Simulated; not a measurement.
Results of a calculation; reference values are marked as such.
All-electron atom: Sc V in [Ne] 3s2 3p4.75 4p0.25 (fractional occupations, a model configuration).

Level of theory: Dirac Kohn-Sham, Wu-Cohen GGA, spin-unpolarised, spherical densities, finite nucleus; open shells are shared between the two j in proportion to 2j + 1; Fermi nuclear charge, rms radius 3.5459 fm (a radial shooting solver on a logarithmic mesh with Libxc functionals).

Energy parts (eV):
total: -20649.980
kinetic: 20835.182
electron-nucleus: -48141.069
Hartree: 7659.594
exchange-correlation: -1003.686

Orbitals (lengths in bohr, moments of r in powers of bohr):
orbital	occ.	eigenvalue (eV)	<1/r>	small-component weight
1s1/2	2	-4455.218	20.76	5.64e-03
2s1/2	2	-533.3528	4.308	9.65e-04
2p1/2	2	-450.9186	4.239	9.46e-04
2p3/2	4	-446.2640	4.190	9.36e-04
3s1/2	2	-107.8194	1.370	2.14e-04
3p1/2	1.58333	-85.9510	1.270	1.90e-04
3p3/2	3.16667	-85.3502	1.261	1.89e-04
4p1/2	0.0833333	-30.7284	0.4971	5.07e-05
4p3/2	0.166667	-30.6090	0.4947	5.04e-05

The highest occupied level is 4p3/2 at -30.609 eV. The density falls to 0.001 e/bohr^3 at r = 3.03 bohr. The electron density at the nucleus is 7256 e/bohr^3.

Run time: the calculation behind this took 0.1 s on one thread (processor not recorded).
